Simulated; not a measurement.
Spin states of [W(O)2F]+ ([O]=[W+](=[O])[F]). Each multiplicity (1, 3) was relaxed separately from this start (or a copy with other small noise):

```xyz
4

W      0.1895     0.3500     0.2920
O      1.4856    -0.4457    -0.6009
O     -0.5996    -0.7589     1.2857
F     -1.0755     0.8545    -0.9767
```

Charge 1. Energies are electronic, without zero-point terms. Only these multiplicities were tried. The multiplicity alone is fixed; the spatial state is the one that the search reached.

Q: What spin state does PBE0/def2-TZVP with def2 ECPs (unrestricted) prefer here?

A: Singlet < triplet. The singlet lies lowest; the triplet follows 43.2 kcal/mol above it.

| state | ΔE (kcal/mol) | <S²> | point group | bonding | Hessian |
|---|---|---|---|---|---|
| singlet | 0.0 | 0.00 | Cs | same bonds, pyramidal, angles summing to 315° | minimum |
| triplet | 43.2 | 2.02 | C1 | same bonds, pyramidal, angles summing to 344° | minimum |

- singlet: distances W1–O2 1.667 Å, W1–O3 1.667 Å, W1–F4 1.807 Å; angles at W1 104, 106, 106°.
- triplet: distances W1–O2 1.664 Å, W1–O3 1.819 Å, W1–F4 1.807 Å; angles at W1 105, 115, 124°.

Spin–orbit coupling is left out, which matters for heavy atoms.
